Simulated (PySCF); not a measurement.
C4F5, charge +1, singlet, geometry from GFN2-xTB (a state made from the parent by changing its charge). Base run: PySCF with HF/STO-3G.

PySCF was given this input:
```python
from pyscf import gto, scf

mol = gto.Mole()
mol.atom = '''
    F    -0.08417320    2.24926571    0.44693439
    C     0.06524787    1.02420408    0.18578024
    C     1.16150928    0.21199808   -0.15807597
    F     2.40910908    0.43970936   -0.32786846
    C     0.36619089   -0.94545810   -0.24449703
    F     0.58907346   -2.15711158   -0.51564895
    C    -0.93375350   -0.17042821    0.12707948
    F    -1.49815460   -0.50663220    1.27135491
    F    -1.85531776   -0.10544187   -0.81496303
'''
mol.basis = 'sto-3g'
mol.charge = 1
mol.verbose = 4
mol.build()

mf = scf.RHF(mol)
mf.kernel()
mo_i, mo_e, stable_i, stable_e = mf.stability(internal=True, external=True, return_status=True, nroots=6, tol=1e-6)
print('internally stable:', stable_i, ' externally stable:', stable_e)
if not stable_e:
    umf = mf.to_uhf() if not hasattr(mf, 'xc') else mf.to_uks()
    umf.scf_summary = {}
    umf.kernel(umf.make_rdm1(mo_e, umf.mo_occ))
mf.analyze()
```

The bond that is stretched is that between atoms 6 and 5. A test that says stable can miss a lower solution.

Variants of this job, named by their change:

| change | ΔE vs base (mEh) | <S^2> | E after following the instability (Eh) | <S^2> there | HOMO-LUMO gap (eV) | stability test says | outcome |
|---|---|---|---|---|---|---|---|
| base | 0.000 | 0.000 | -639.48402 | 0.01 | 11.73 | external instability | converged |
| bond × 1.25 | 55.870 | 0.000 | -639.43020 | 0.32 | 11.80 | external instability | converged |
| bond × 1.5 | 166.0 | 0.000 | -639.37557 | 1.14 | 11.98 | external instability | converged |
| bond × 1.8 | 282.3 | 0.000 | -639.35850 | 1.40 | 10.41 | external instability | converged |
| bond × 2.2 | 377.4 | 0.000 | -639.35384 | 1.47 | 6.81 | external instability | converged |
| bond × 3.0 | - | - | - | - | - | - | not converged |

Where a bond breaks into two radicals, a solution with restricted orbitals usually stops being the lowest and lies too high; an unrestricted one lies lower at the price of spin contamination, which <S^2> shows.
